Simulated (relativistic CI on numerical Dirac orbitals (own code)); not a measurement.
# Magnetism of Cf⁵⁺, 5f7, in a crystal field

Calculated by Dirac-Coulomb-Breit CI, KLI orbitals optimised for each configuration, QED by a radiative potential, valence Slater integrals scaled by 0.75, one configuration in a parametric crystal field (own radial code).

Field parameters in Wybourne normalisation; cubic f-shell fields have B⁴₄ = √(5/14) B⁴₀ and B⁶₄ = −√(7/2) B⁶₀. The field is a parameter set, without covalency.

S is read from ⟨S²⟩ = S(S + 1).

Powder χT (cm³ K mol⁻¹) by Van Vleck's formula, with temperature-independent terms:

| Field | 2 K | 5 K | 10 K | 20 K | 50 K | 100 K | 200 K | 300 K |
| --- | --- | --- | --- | --- | --- | --- | --- | --- |
| D4h, B20 = -4900, B40 = 7380, B44 = -3070, B60 = 1750, B64 = 2780 cm⁻¹ | 2.14 | 3.15 | 4.41 | 5.53 | 6.4 | 6.7 | 6.85 | 6.9 |
| Oh, B40 = 8480, B60 = 2200 cm⁻¹ | 3.12 | 3.35 | 3.73 | 4.47 | 5.9 | 6.6 | 6.85 | 6.9 |

Task: For D4h, B20 = -4900, B40 = 7380, B44 = -3070, B60 = 1750, B64 = 2780 cm⁻¹: what effective moment follows at 300 K?

Result: μ_eff = √(8χT) = 7.43 μB. The LS value g√(J(J + 1)) of the free ion's 8S°_7/2 level is 7.94 μB. The level holds only 67 % of that term, so intermediate coupling accounts for much of any difference.
